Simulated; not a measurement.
Reactions of CH6AlB (`B[CH2][AlH2]`).

Program: an electronic-structure code. Geometries: PBE0-D4/def2-TZVP. ΔE: electronic, gas phase. CCSD(T)/CBS adds triple-zeta CCSD(T) − MP2 to the extrapolated MP2 energy (def2 sets, frozen cores). This one scheme is used for every species. Functionals use def2-TZVPP. Triplets are unrestricted, without spin–orbit coupling. One conformer a species, not always the lowest. Close contacts that the SMILES don't draw, and that count in the energies: Al···F 2.01 Å in `CB(F)[NH][AlH2]`.

```tsv
reaction	CCSD(T)/CBS(def2) (kcal/mol)
`B[CH2][AlH2]` + H₂O → `[OH][AlH2]` + `BC`	-24.6
`B[CH2][AlH2]` + `BO` → `BO[CH2][AlH2]` + BH₃	?
`B[CH2][AlH2]` + `N=C(F)F` → `BC(=N)F` + `F[CH2][AlH2]`	25.6
`B[CH2][AlH2]` + `C[SiH2]Cl` → `BCC[SiH2]Cl` + `[AlH3]`	23.3
`B[CH2][AlH2]` + `CNC(C)F` → `BNC(C)F` + `C[CH2][AlH2]`	?
`B[CH2][AlH2]` + `BOC(C)F` → `B[CH2][AlH][CH3]` + `BOCF`	-4.7
`B[CH2][AlH2]` + H₂ → BH₃ + `[CH3][AlH2]`	6.8
`B[CH2][AlH2]` + `CB(N)F` → `CB(F)[NH][AlH2]` + `BC`	-14.3
`B[CH2][AlH2]` → `[BH2][AlH2]` + `[CH2]` (triplet)	?
`B[CH2][AlH2]` + `N=CO` → `BN=CO` + `[CH3][AlH2]`	-14.9
```

Fill in the missing values. (An estimate is asked.)

The program gave: `B[CH2][AlH2]` + `BO` → `BO[CH2][AlH2]` + BH₃: +38.5 kcal/mol; `B[CH2][AlH2]` + `CNC(C)F` → `BNC(C)F` + `C[CH2][AlH2]`: -26.1 kcal/mol; `B[CH2][AlH2]` → `[BH2][AlH2]` + `[CH2]` (triplet): +131.5 kcal/mol.

Largest T1 diagnostic: 0.015, for `BN=CO`.

Wall times of runs on species here (2 to 13 atoms): PBE0-D4/def2-TZVPP single point (27 runs), 0.05 to 4 s each; PBE0-D4/def2-TZVP vibrational analysis (25 runs), 0.15 s to 8.7 min each. They ran on 2 to 4 threads of various AMD EPYC, Arm Neoverse and Intel Xeon processors (where recorded). Some hosts were shared, so the times are rough. The program was a development build.
